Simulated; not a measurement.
Results of a calculation; reference values are marked as such.
Species: Ts. Configuration: [Rn] 5f14 6d10 7s2 7p5 (a chosen configuration; the ground configuration is not known).

Level of theory: Dirac Kohn-Sham, PBE, spin-unpolarised, spherical densities, finite nucleus; open shells fill j = l - 1/2 first; Fermi nuclear charge, rms radius 6.13 fm (estimated from 0.836 A^(1/3) + 0.57 fm) (a radial shooting solver on a logarithmic mesh with Libxc functionals).

Energy parts (eV):
| part | energy |
|---|---|
| total | -1456536.65 |
| kinetic | 2198593.48 |
| electron-nucleus | -4143540.43 |
| Hartree | 509393.10 |
| exchange-correlation | -20982.79 |

Orbitals (lengths in bohr, moments of r in powers of bohr):
[
 {"orbital": "1s1/2", "occ.": "2", "eigenvalue (eV)": "-216200.0", "<1/r>": "209.5", "small-component weight": "2.31e-01"},
 {"orbital": "2s1/2", "occ.": "2", "eigenvalue (eV)": "-44939.77", "<1/r>": "57.21", "small-component weight": "5.77e-02"},
 {"orbital": "2p1/2", "occ.": "2", "eigenvalue (eV)": "-44031.83", "<1/r>": "58.86", "small-component weight": "5.89e-02"},
 {"orbital": "2p3/2", "occ.": "4", "eigenvalue (eV)": "-30005.45", "<1/r>": "30.32", "small-component weight": "4.27e-02"},
 {"orbital": "3s1/2", "occ.": "2", "eigenvalue (eV)": "-12176.64", "<1/r>": "19.72", "small-component weight": "2.03e-02"},
 {"orbital": "3p1/2", "occ.": "2", "eigenvalue (eV)": "-11683.10", "<1/r>": "20.00", "small-component weight": "2.06e-02"},
 {"orbital": "3p3/2", "occ.": "4", "eigenvalue (eV)": "-8264.831", "<1/r>": "12.43", "small-component weight": "1.57e-02"},
 {"orbital": "3d3/2", "occ.": "4", "eigenvalue (eV)": "-7443.852", "<1/r>": "12.33", "small-component weight": "1.56e-02"},
 {"orbital": "3d5/2", "occ.": "6", "eigenvalue (eV)": "-6896.107", "<1/r>": "11.33", "small-component weight": "1.47e-02"},
 {"orbital": "4s1/2", "occ.": "2", "eigenvalue (eV)": "-3565.548", "<1/r>": "8.308", "small-component weight": "8.03e-03"},
 {"orbital": "4p1/2", "occ.": "2", "eigenvalue (eV)": "-3312.175", "<1/r>": "8.304", "small-component weight": "8.00e-03"},
 {"orbital": "4p3/2", "occ.": "4", "eigenvalue (eV)": "-2323.648", "<1/r>": "5.746", "small-component weight": "6.14e-03"},
 {"orbital": "4d3/2", "occ.": "4", "eigenvalue (eV)": "-1920.007", "<1/r>": "5.579", "small-component weight": "5.90e-03"},
 {"orbital": "4d5/2", "occ.": "6", "eigenvalue (eV)": "-1768.962", "<1/r>": "5.218", "small-component weight": "5.54e-03"},
 {"orbital": "4f5/2", "occ.": "6", "eigenvalue (eV)": "-1241.278", "<1/r>": "5.011", "small-component weight": "5.17e-03"},
 {"orbital": "4f7/2", "occ.": "8", "eigenvalue (eV)": "-1196.194", "<1/r>": "4.877", "small-component weight": "5.02e-03"},
 {"orbital": "5s1/2", "occ.": "2", "eigenvalue (eV)": "-974.0002", "<1/r>": "3.841", "small-component weight": "3.12e-03"},
 {"orbital": "5p1/2", "occ.": "2", "eigenvalue (eV)": "-856.2495", "<1/r>": "3.762", "small-component weight": "3.03e-03"},
 {"orbital": "5p3/2", "occ.": "4", "eigenvalue (eV)": "-563.9859", "<1/r>": "2.774", "small-component weight": "2.26e-03"},
 {"orbital": "5d3/2", "occ.": "4", "eigenvalue (eV)": "-390.0266", "<1/r>": "2.577", "small-component weight": "2.01e-03"},
 {"orbital": "5d5/2", "occ.": "6", "eigenvalue (eV)": "-350.1249", "<1/r>": "2.428", "small-component weight": "1.87e-03"},
 {"orbital": "6s1/2", "occ.": "2", "eigenvalue (eV)": "-202.3460", "<1/r>": "1.750", "small-component weight": "1.01e-03"},
 {"orbital": "6p1/2", "occ.": "2", "eigenvalue (eV)": "-156.6741", "<1/r>": "1.650", "small-component weight": "9.13e-04"},
 {"orbital": "5f5/2", "occ.": "6", "eigenvalue (eV)": "-141.8564", "<1/r>": "2.092", "small-component weight": "1.45e-03"},
 {"orbital": "5f7/2", "occ.": "8", "eigenvalue (eV)": "-132.7117", "<1/r>": "2.037", "small-component weight": "1.39e-03"},
 {"orbital": "6p3/2", "occ.": "4", "eigenvalue (eV)": "-88.3631", "<1/r>": "1.229", "small-component weight": "6.06e-04"},
 {"orbital": "6d3/2", "occ.": "4", "eigenvalue (eV)": "-33.5003", "<1/r>": "0.9981", "small-component weight": "4.11e-04"},
 {"orbital": "6d5/2", "occ.": "6", "eigenvalue (eV)": "-27.2744", "<1/r>": "0.9287", "small-component weight": "3.62e-04"},
 {"orbital": "7s1/2", "occ.": "2", "eigenvalue (eV)": "-23.4993", "<1/r>": "0.6967", "small-component weight": "2.03e-04"},
 {"orbital": "7p1/2", "occ.": "2", "eigenvalue (eV)": "-12.1340", "<1/r>": "0.5879", "small-component weight": "1.44e-04"},
 {"orbital": "7p3/2", "occ.": "3", "eigenvalue (eV)": "-4.5514", "<1/r>": "0.3962", "small-component weight": "6.47e-05"}
]

The highest occupied level is 7p3/2 at -4.551 eV. The electron density at the nucleus is 5.551e+07 e/bohr^3.

The run behind this took 0.21 s of wall time on one thread (processor not recorded).
